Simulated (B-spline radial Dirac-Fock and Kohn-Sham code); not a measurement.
# Diagram lines of Pa²⁺

System: Pa²⁺, configuration [Rn] 5f2 6d1, inside a Watson sphere of charge -2 and radius 1.6 Å (a model of the Madelung potential; inside it an electron's potential energy is raised by 18.0 eV).

Level of theory: ΔSCF Dirac-Fock with Breit, self-energy and vacuum polarisation, finite nucleus, configuration average; a radial finite-basis atomic code. A line energy is the difference of two single-hole energies; the list is a selection of electric-dipole transitions between resolved j subshells. No correlation.

| line | energy (eV) | wavelength (Å) |
| --- | --- | --- |
| Kβ2' | 111581.6 | 0.11112 |
| Kβ2'' | 111364.5 | 0.11133 |
| Kβ1 | 108413.0 | 0.11436 |
| Kβ3 | 107582.6 | 0.11525 |
| Kα1 | 95863.1 | 0.12933 |
| Kα2 | 92280.5 | 0.13436 |
| Lγ4 | 20916.1 | 0.59277 |
| Lγ6 | 20212.8 | 0.61340 |
| Lγ3 | 20102.1 | 0.61677 |
| Lγ2 | 19885.0 | 0.62351 |
| Lγ1 | 19561.5 | 0.63382 |
| Lγ5 | 18921.4 | 0.65526 |
| Lβ3 | 16933.5 | 0.73218 |
| Lβ1 | 16702.8 | 0.74230 |
| Lβ5 | 16637.6 | 0.74521 |
| Lβ7 | 16418.0 | 0.75517 |
| Lβ4 | 16103.1 | 0.76994 |
| Lβ2 | 16018.9 | 0.77399 |
| Lβ15 | 15978.9 | 0.77593 |
| Lβ6 | 15338.8 | 0.80831 |

Values without a named source are computed, but for edge energies of neutral atoms, which are taken from tables.
